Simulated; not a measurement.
The numbers below are computed, except where a source is named.
Species: Ar. Configuration: [Ne] 3s2 3p5 3d1 (not the ground configuration).

Code: a radial shooting solver on a logarithmic mesh with Libxc functionals. Model: Dirac Kohn-Sham, LDA (Slater exchange, VWN5 correlation), spin-unpolarised, spherical densities, point nucleus; open shells fill j = l - 1/2 first.

Energy parts (hartree):
part                       energy
total                  -527.29804
kinetic                 530.12236
electron-nucleus      -1255.16724
Hartree                 226.79336
exchange-correlation    -29.04653

Orbitals (lengths in bohr, moments of r in powers of bohr):
orbital,occ.,eigenvalue (hartree),<1/r>
1s1/2,2,-114.6322,17.65
2s1/2,2,-11.20277,3.548
2p1/2,2,-8.83042,3.472
2p3/2,4,-8.74842,3.442
3s1/2,2,-1.16547,1.016
3p1/2,2,-0.64239,0.8798
3p3/2,3,-0.63504,0.8740
3d3/2,1,-0.02274,0.2076
3d5/2,0,-0.02270,0.2069

The highest occupied level is 3d3/2 at -0.619 eV. Summed over all electrons, <r^2> = 97.37 bohr^2, which gives a Langevin (diamagnetic) susceptibility term of -77.1 x 10^-6 cm^3/mol.

The calculation behind this took 0.07 s of wall time on one thread (processor not recorded).
